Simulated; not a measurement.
**Molecular dynamics of Cl2FGeH**

Input:

```yaml
crystal:
  periodic: [false, false, false]
  atoms:
    - { symbol: Ge, position_ang: [-0.115937, 0.25966, -0.364252] }
    - { symbol: F, position_ang: [-0.292607, 0.120718, 1.336364] }
    - { symbol: Cl, position_ang: [2.057496, 0.253786, -0.307237] }
    - { symbol: Cl, position_ang: [-0.700791, 2.219477, -0.992486] }
    - { symbol: H, position_ang: [-1.178094, -0.600303, -0.958172] }
basis:
  gaussian: { orbitals: def2-SVP }
hamiltonian:
  xc: b3lyp
md:
  timestep: 0.5
  n_steps: 150
  ensemble: nvt_langevin
  temperature: 400.0
  initial_velocities: maxwell_boltzmann
  seed: 871251
  friction: 0.001
```

Run as:

```bash
$ dft run input.yaml --threads 1 --pin off --max-ram 2048MiB --backend cpu --events-out ev --progress --plain --runs-dir out
```

It goes on from the last frame of an earlier run, with new velocities.

Output, in part (one step line in 6, the closing report, with atoms numbered from 0):

```
md step     0: t =     0.00 fs  T =   320.0 K  F+E_penalty+E_count = -84284.31090583 eV  E_kin = 0.206816 eV  (26 SCF iters)
md step     6: t =     3.00 fs  T =   444.7 K  F+E_penalty+E_count = -84284.39708312 eV  E_kin = 0.287402 eV  (30 SCF iters)
md step    12: t =     6.00 fs  T =   458.2 K  F+E_penalty+E_count = -84284.41807997 eV  E_kin = 0.296165 eV  (25 SCF iters)
md step    18: t =     9.00 fs  T =   580.0 K  F+E_penalty+E_count = -84284.49291631 eV  E_kin = 0.374861 eV  (30 SCF iters)
md step    24: t =    12.00 fs  T =   564.8 K  F+E_penalty+E_count = -84284.47191531 eV  E_kin = 0.365012 eV  (31 SCF iters)
md step    30: t =    15.00 fs  T =   473.5 K  F+E_penalty+E_count = -84284.41435903 eV  E_kin = 0.306019 eV  (27 SCF iters)
md step    36: t =    18.00 fs  T =   367.8 K  F+E_penalty+E_count = -84284.35236287 eV  E_kin = 0.237684 eV  (28 SCF iters)
md step    42: t =    21.00 fs  T =   277.7 K  F+E_penalty+E_count = -84284.29290692 eV  E_kin = 0.179453 eV  (24 SCF iters)
md step    48: t =    24.00 fs  T =   395.4 K  F+E_penalty+E_count = -84284.36136483 eV  E_kin = 0.255566 eV  (30 SCF iters)
md step    54: t =    27.00 fs  T =   486.3 K  F+E_penalty+E_count = -84284.43040985 eV  E_kin = 0.314323 eV  (28 SCF iters)
md step    60: t =    30.00 fs  T =   598.6 K  F+E_penalty+E_count = -84284.52225777 eV  E_kin = 0.386850 eV  (30 SCF iters)
md step    66: t =    33.00 fs  T =   651.6 K  F+E_penalty+E_count = -84284.56426988 eV  E_kin = 0.421136 eV  (30 SCF iters)
md step    72: t =    36.00 fs  T =   570.4 K  F+E_penalty+E_count = -84284.50557060 eV  E_kin = 0.368634 eV  (30 SCF iters)
md step    78: t =    39.00 fs  T =   559.1 K  F+E_penalty+E_count = -84284.51305313 eV  E_kin = 0.361319 eV  (30 SCF iters)
md step    84: t =    42.00 fs  T =   502.2 K  F+E_penalty+E_count = -84284.45872223 eV  E_kin = 0.324591 eV  (28 SCF iters)
md step    90: t =    45.00 fs  T =   408.4 K  F+E_penalty+E_count = -84284.39339578 eV  E_kin = 0.263927 eV  (25 SCF iters)
md step    96: t =    48.00 fs  T =   459.1 K  F+E_penalty+E_count = -84284.42688644 eV  E_kin = 0.296734 eV  (28 SCF iters)
md step   102: t =    51.00 fs  T =   424.1 K  F+E_penalty+E_count = -84284.39618935 eV  E_kin = 0.274073 eV  (24 SCF iters)
md step   108: t =    54.00 fs  T =   487.1 K  F+E_penalty+E_count = -84284.44739353 eV  E_kin = 0.314786 eV  (30 SCF iters)
md step   114: t =    57.00 fs  T =   571.3 K  F+E_penalty+E_count = -84284.48423239 eV  E_kin = 0.369255 eV  (31 SCF iters)
md step   120: t =    60.00 fs  T =   436.3 K  F+E_penalty+E_count = -84284.40614098 eV  E_kin = 0.281978 eV  (31 SCF iters)
md step   126: t =    63.00 fs  T =   332.0 K  F+E_penalty+E_count = -84284.35047752 eV  E_kin = 0.214573 eV  (31 SCF iters)
md step   132: t =    66.00 fs  T =   194.8 K  F+E_penalty+E_count = -84284.24667355 eV  E_kin = 0.125896 eV  (25 SCF iters)
md step   138: t =    69.00 fs  T =   226.4 K  F+E_penalty+E_count = -84284.27008867 eV  E_kin = 0.146328 eV  (23 SCF iters)
md step   144: t =    72.00 fs  T =   413.2 K  F+E_penalty+E_count = -84284.37774049 eV  E_kin = 0.267031 eV  (28 SCF iters)
md step   150: t =    75.00 fs  T =   496.6 K  F+E_penalty+E_count = -84284.42743611 eV  E_kin = 0.320924 eV  (27 SCF iters)
Total energy: -84284.42764422 eV, -3097.3955858880 hartree
Atom 0 at    -0.013281     0.377731    -0.292924 Å, force     1.176229     0.222193    -0.377996 eV/Å
Atom 1 at    -0.590311     0.190083     1.310754 Å, force     0.118359     0.018574     0.519631 eV/Å
Atom 2 at     2.128729    -0.010871    -0.576104 Å, force    -0.368472     0.469670     0.514061 eV/Å
Atom 3 at    -0.652099     2.282328    -0.991468 Å, force     0.060456     0.367266     0.060292 eV/Å
Atom 4 at    -0.498732    -0.684283    -1.163029 Å, force    -0.986572    -1.077704    -0.715989 eV/Å
Dipole moment:    -0.126962    -0.106806    -0.202663 e Å
```

The run went to its last step. A run of 0.075 ps of so small a system gives no equilibrium averages.

The same pairs are bonded in the first frame and the last. Pairs count as bonded within 1.25 times the sum of covalent radii (0.12 Å more for H–H).

Last frame:

```xyz
5
Properties=species:S:1:pos:R:3
Ge -0.013 0.378 -0.293
F -0.590 0.190 1.311
Cl 2.129 -0.011 -0.576
Cl -0.652 2.282 -0.992
H -0.499 -0.684 -1.163
```

Run time: 4.9 min on 1 thread of Intel(R) Xeon(R) Platinum 8488C (Sapphire Rapids), with other jobs on the host, peak memory 0.2 GiB.
